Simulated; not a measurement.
Values are calculated unless marked as measured or tabulated.
Md59+, 42 electrons, occupied as [Kr] 4d6 (the NIST ground configuration). Code: a radial shooting solver on a logarithmic mesh with Libxc functionals. Model: Dirac Kohn-Sham, LB94 model potential, spin-unpolarised, spherical densities, finite nucleus; open shells fill j = l - 1/2 first; Fermi nuclear charge, rms radius 5.89 fm (estimated from 0.836 A^(1/3) + 0.57 fm).

Normalised radial functions P(r) = r R(r) (large component), r in bohr:

r	3d5/2	4p3/2
0.0004969	0.0000	0.0028
0.0007237	0.0000	0.0055
0.001054	0.0001	0.0110
0.001535	0.0003	0.0215
0.002236	0.0009	0.0417
0.003256	0.0026	0.0796
0.004781	0.0074	0.1499
0.006963	0.0207	0.2682
0.01014	0.0558	0.4538
0.01477	0.1435	0.7036
0.02151	0.3462	0.9471
0.03133	0.7614	0.9861
0.04563	1.4692	0.5203
0.06646	2.3575	-0.5233
0.0968	2.9274	-1.3844
0.141	2.5438	-0.6788
0.207	1.3052	1.4440
0.3015	0.3294	2.1878
0.4391	0.0299	0.9807
0.6395	0.0006	0.1252
0.9314	0.0000	0.0030
1.356	0.0000	0.0000

3d5/2: eigenvalue -7827.1 eV, 0 radial nodes, <r> = 0.123 bohr, 90 % of the charge inside 0.189 bohr. 4p3/2: eigenvalue -4211.9 eV, 2 radial nodes at r = 0.0560, 0.161 bohr, <r> = 0.281 bohr, 90 % of the charge inside 0.402 bohr.

Time and hardware: the calculation behind this needed 0.1 s of wall time on one thread (processor not recorded).
